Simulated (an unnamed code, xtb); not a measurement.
Breaking the O8–H9 bond in CH7BO (SMILES BC.O) (multiplicity 1 held, fragments rigid). Energies count from the point at 0.967 Å.
Geometry at that point (charge 0, multiplicity 1):
```tsv
atom	x (Å)	y (Å)	z (Å)
B	0.6723	-0.2446	-0.2317
H	1.3179	-0.9794	0.4684
H	1.3260	0.5245	-0.8949
C	-0.6425	-0.8307	-0.9008
H	-1.2709	-0.0731	-1.3842
H	-1.2691	-1.3956	-0.2049
H	-0.3490	-1.5258	-1.6952
O	0.0480	0.8538	1.0272
H	-0.4528	1.5601	0.5970
H	0.8072	1.2659	1.4600
```

R- and RO- levels are restricted; in cc, def2 and unpolarised 6-31G sets they are followed outwards from rest. Unrestricted levels (U-) break spin symmetry where that is lower. Levels need not reach the same state.

Correlated levels freeze the cores.

Programs: unnamed code (Gaussian orbitals); xtb for the GFN methods.  The GFN methods have no spin term and hold the electronic entropy of 300 K.

Problem. One of these levels gives 462.5 kJ/mol for the energy at R = 3.094 Å. Which one is it?
(A) U-HF/cc-pVDZ
(B) R-MP2/cc-pVDZ
(C) GFN2-xTB

Solution. C, GFN2-xTB. The others give 362.7 (U-HF/cc-pVDZ), 567.7 (R-MP2/cc-pVDZ)

Doubts at one or more of the structures used: a spin-contaminated determinant (U-HF/cc-pVDZ); a restricted determinant that unrestricted orbitals would lower (R-MP2/cc-pVDZ).

The unnamed code is a program for electronic structure.
